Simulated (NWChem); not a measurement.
System: CH$_{5}$NOSi$_{2}$; SMILES [SiH3][Si@@H]1OC=N1

Input file for NWChem:

```
start job
memory heap 200 mb stack 900 mb global 1100 mb
geometry units angstroms
  Si     1.990308     0.413320    -0.041205
  Si    -0.054592    -0.525880     0.327095
  N     -1.343192     0.492120     0.817295
  C     -1.924892     0.301820    -0.311405
  O     -1.059092    -0.503080    -0.972805
  H      1.882708     1.690620    -0.801405
  H      2.708008     0.698720     1.232695
  H      2.857908    -0.498680    -0.838605
  H     -0.117292    -1.831680     1.026695
  H     -2.854592     0.627820    -0.790505
end
basis spherical
  * library 6-31g*
end
dft
  xc b3lyp
  iterations 150
end
driver
  maxiter 120
end
task dft optimize
task dft freq
```

The level has its own optimisation; frequencies are unscaled. Brackets give each atom's bonded neighbours.

Task: Give the results of this calculation. (B3LYP/6-31G* (spherical d).) Quantities: r Si–Si (Å); r H–Si [H(Si)–Si(HHHSi)] (Å); r N–Si (Å); r C–Si (Å); highest harmonic frequency (cm⁻¹); lowest (cm⁻¹); zero-point energy (kcal/mol); dipole (D).

Result: 
```
Quantity                           Value
---------------------------------  -----
r Si–Si (Å)                        2.347
r H–Si [H(Si)–Si(HHHSi)] (Å)       1.487
r N–Si (Å)                         1.786
r C–Si (Å)                         2.082
highest harmonic frequency (cm⁻¹)   3158
lowest (cm⁻¹)                         96
zero-point energy (kcal/mol)        37.0
dipole (D)                          1.49
```
